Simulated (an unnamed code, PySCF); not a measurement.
Potential energy curve for ClLi, triplet (an excited spin state: the ground state is a singlet).

- UKS-B3LYP/6-31G* = unrestricted B3LYP/6-31G*, spherical d run with PySCF
- UMP2 = MP2 on UHF/cc-pVDZ, frozen core in the unnamed code
- UCCSD = CCSD on UHF/cc-pVDZ, frozen core in the unnamed code

Energies are in kcal/mol, each relative to the lowest point of its own curve between 3.71 and 5.11 Å, where full CI is lowest.

```tsv
R / Å	UKS-B3LYP/6-31G*	UMP2	UCCSD
1.64	62.4	68.7	68.0
1.78	35.9	39.9	39.3
1.90	22.3	24.9	24.4
2.01	14.3	16.1	15.6
2.10	10.0	11.2	10.7
2.17	7.6	8.4	8.0
2.27	5.2	5.6	5.2
2.34	4.0	4.3	3.9
2.41	3.1	3.3	2.9
2.47	2.5	2.6	2.3
2.62	1.6	1.6	1.3
2.72	1.3	1.2	0.9
2.90	0.9	0.8	0.6
3.11	0.6	0.6	0.4
3.33	0.4	0.5	0.3
3.71	0.2	0.3	0.2
4.03	0.1	0.1	0.1
4.57	0.0	0.0	0.0
5.11	0.0	0.0	0.0
5.72	0.0	0.0	0.0
6.63	0.1	0.1	0.1
7.81	0.1	0.2	0.2
```
